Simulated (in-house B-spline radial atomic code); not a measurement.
# Binding energies in neutral moscovium

NIST's tabulated ground configuration is [Rn] 5f14 6d10 7s2 7p3; each binding energy is the energy of the ion with one electron taken from that subshell, relaxed, less that of the parent. Level of theory: Dirac-Kohn-Sham PBE, spherical fractional occupations, Fermi nucleus of rms radius 6.10357 fm; calculated with a B-spline radial code for spherical atoms. Energies include first-order Breit, QED and recoil terms.

```tsv
subshell	X-ray name	binding energy (eV)	-ε (eV)	relaxation (eV)
3s	M1	11445.6	11435.3	-69.0
3p1/2	M2	10958.9	10944.2	-77.6
3p3/2	M3	7902.3	7871.8	-57.1
3d3/2	M4	7124.5	7073.8	-70.6
3d5/2	M5	6619.5	6568.0	-65.2
4s	N1	3326.2	3313.7	-28.5
4p1/2	N2	3078.8	3066.2	-29.3
4p3/2	N3	2200.6	2183.0	-23.7
4d3/2	N4	1813.3	1792.5	-24.6
4d5/2	N5	1675.6	1654.3	-23.4
4f5/2	N6	1168.7	1142.9	-26.1
4f7/2	N7	1127.8	1101.9	-25.5
5s	O1	895	885.5	-13.9
5p1/2	O2	781.6	772.3	-13.7
5p3/2	O3	525	514.6	-11.7
5d3/2	O4	358.8	348.2	-11.2
5d5/2	O5	323.1	312.4	-10.8
6s	P1	180.9	174.2	-7.8
6p1/2	P2	138.1	131.5	-7.5
5f5/2	-	124.5	114.4	-9.8
5f7/2	-	116.5	106.4	-9.6
6p3/2	P3	80.35	74.11	-6.39
6d3/2	-	29.81	24.24	-5.54
6d5/2	-	24.69	19.32	-5.30
7s	-	22.28	18.09	-4.32
7p	-	8.17	5.04	-3.15
```

Relaxation = -ε minus the binding energy without Breit, QED and recoil terms. With a density functional, K lines can miss by some tenths of a per cent, more in light atoms. For a density functional the relaxation so defined is negative, because -ε of a Kohn-Sham level is smaller than the binding energy.

Emission lines follow as differences of binding energies, with λ = 12398.42 eV·Å / E:

| line | holes | energy (eV) | wavelength (Å) |
| --- | --- | --- | --- |
| M5-N7 | 3d5/2 → 4f7/2 | 5491.7 | 2.2577 |
| M4-N6 | 3d3/2 → 4f5/2 | 5955.8 | 2.0817 |

(1) What does it cost to remove both a 3d3/2 and a 5d3/2 electron?

(2) What does it cost to remove both a 5s and a 6s electron?

(3) What does it cost to remove both a 3p3/2 and a 3d5/2 electron?

## Answers

(1) 7512.5 eV, which is 29.16 eV more than the two single binding energies together.

(2) 1094.7 eV, which is 18.78 eV more than the two single binding energies together.

(3) 14644 eV, which is 121.8 eV more than the two single binding energies together.

Run times: 37 timed runs behind this took 1.8 to 2.2 s of wall time each (median 1.9 s), on one thread (processor not recorded).
